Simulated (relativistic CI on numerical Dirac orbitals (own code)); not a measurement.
One change at a time: Cf²⁸⁺

Base calculation: Dirac-Coulomb-Breit CI, KLI orbitals optimised for each configuration, model QED, unscaled Slater integrals.

Configuration list (outside the closed core [Kr] 4d10 4f14): 5s²5p⁶5d², 5s²5p⁶5d5f, 5s²5p⁵5d³, 5s²5p⁶5d6s, 5s²5p⁶5d5g, 5s5p⁶5d³, 5s²5p⁵5d²5f, 5s²5p⁶5d6p, 5s²5p⁶5f6s, 5s²5p⁵5d²5g, 5s5p⁶5d²5f, 5s²5p⁶6s6p, 5s²5p⁶5d6d, 5s²5p⁵5d²6s, 5s²5p⁶5f5g, 5s5p⁶5d²5g, 5s²5p⁶5d6f, 5s²5p⁶5d7s, 5s²5p⁶5g6p, 5s²5p⁵5d²6p, 5s²5p⁶5f², 5s²5p⁵5f³, 5s²5p⁶6s², 5s²5p⁵5f6s², 5s²5p⁶5g², 5s²5p⁵5f5g², 5p⁶5d⁴, 5p⁵5d⁵, 5p⁵5d⁴5f, 5s²5p⁶5f6p, 5s²5p⁵5f²6p, 5s²5p⁶5g6s, 5s²5p⁵5f5g6s, 5s²5p⁶6p², 5s²5p⁵5f6p². Double excitations out of closed p, d and f shells are left out; levels of such configurations are missing from the list, as are those of other unlisted configurations, and high levels can miss mixing partners. These lack a partner that the ground configuration has and come out too high: 5s²5p⁵5d²5g, 5s5p⁶5d²5f, 5s²5p⁵5d²6s, 5s5p⁶5d²5g, 5s²5p⁵5d²6p.

The lowest level and the first level of each name with at least 55 % of one term (blank where a level has no safe partner in the second run):

| Level | Base (cm⁻¹) | Shift (cm⁻¹) |
| --- | --- | --- |
| 5s²5p⁶5d² ³F2 | 0 | 0 |
| 5s²5p⁶5d² ³P0 | 46216 | +1023 |
| 5s²5p⁶5d² ³F3 | 130152 | -199 |
| 5s²5p⁶5d² ³P1 | 158199 | +1298 |
| 5s²5p⁶5d² ¹G4 | 158677 | +1377 |
| 5s²5p⁶5d² ³F4 | 277694 | +577 |
| 5s²5p⁶5d² ¹S0 | 347135 | -1636 |
| 5s²5p⁵5d³ ⁵D°0 | 982513 | -18284 |
| 5s²5p⁵5d³ ³I°7 | 1250460 | -13982 |

At this charge energies of transitions that change n are usually good to better than 1 %, and those within a shell (Δn = 0) to a few per cent. Terms inside the open d or f shell come out 10 to 20 % too wide with unscaled integrals.

(1) One thing was changed in a second run, which moved the levels as shown. Which?
A. QED terms removed
B. valence Slater integrals scaled by 0.9
C. Breit term removed
D. only the first 3 configurations

## Answers

(1) D. Only the first 3 configurations. With fewer configurations the levels that remain lose their mixing partners.

LS names give the leading component of a level, which can be under half, so a name can repeat, a term be missing and a line seem to break the LS rules.

Run times: of two timed runs behind this, the shorter took 0.35 s of wall time and the longer 12 s, on one thread of Arm Neoverse V1. The hosts were shared with other jobs.
